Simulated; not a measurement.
The numbers below are computed, except where a source is named.
Species: Bk I. Configuration: [Rn] 5f9 7s2. Code: a radial shooting solver on a logarithmic mesh with Libxc functionals. Model: scalar-relativistic Kohn-Sham, PBE, spin-polarised, spherical densities, finite nucleus; open shells are filled with parallel spins first (spin-orbit coupling, left out, can overturn this in heavy ions); Fermi nuclear charge, rms radius 5.82 fm (estimated from 0.836 A^(1/3) + 0.57 fm).

Radial electron density D(r) = 4 pi r^2 rho(r):

```
   r/bohr * D(r) (the largest magnitude, 194, reaches the edge; | marks zero)
0.0007114 |    *
0.0008349 |      *
0.0009876 |       *
 0.001159 |         *
  0.00136 |           *
 0.001596 |             *
 0.001873 |                *
 0.002198 |                   *
   0.0026 |                      *
 0.003051 |                          *
 0.003581 |                             *
 0.004202 |                                 *
 0.004931 |                                    *
 0.005787 |                                      *
 0.006845 |                                       *
 0.008033 |                                       *
 0.009427 |                                       *
  0.01106 |                                     *
  0.01298 |                                   *
  0.01523 |                                  *
  0.01788 |                                   *
  0.02115 |                                      *
  0.02482 |                                          *
  0.02912 |                                                *
  0.03418 |                                                     *
  0.04011 |                                                      *
  0.04707 |                                                    *
  0.05568 |                                              *
  0.06534 |                                           *
  0.07667 |                                            *
  0.08998 |                                                *
   0.1056 |                                                    *
   0.1239 |                                                   *
   0.1466 |                                          *
    0.172 |                                   *
   0.2019 |                                 *
   0.2369 |                                     *
    0.278 |                                      *
   0.3262 |                                 *
   0.3859 |                       *
   0.4528 |               *
   0.5314 |             *
   0.6236 |            *
   0.7318 |           *
   0.8588 |        *
    1.008 |      *
    1.192 |    *
    1.399 |   *
    1.642 |  *
    1.927 | *
    2.261 |*
    2.653 |*
    3.139 *
    3.683 *
    4.322 *
    5.072 *
    5.952 *
    6.985 *
    8.263 *
    9.697 *
    11.38 *
    13.35 *
```

D(r) has 4 maxima, at r = 0.00766, 0.0392, 0.111, 0.269 bohr, and minima at 0.0159, 0.0691, 0.192 bohr, inside which lie 1.82, 10.76, 30.16 electrons.

Time and hardware: the calculation behind this took 0.45 s (wall time) on one thread (processor not recorded).
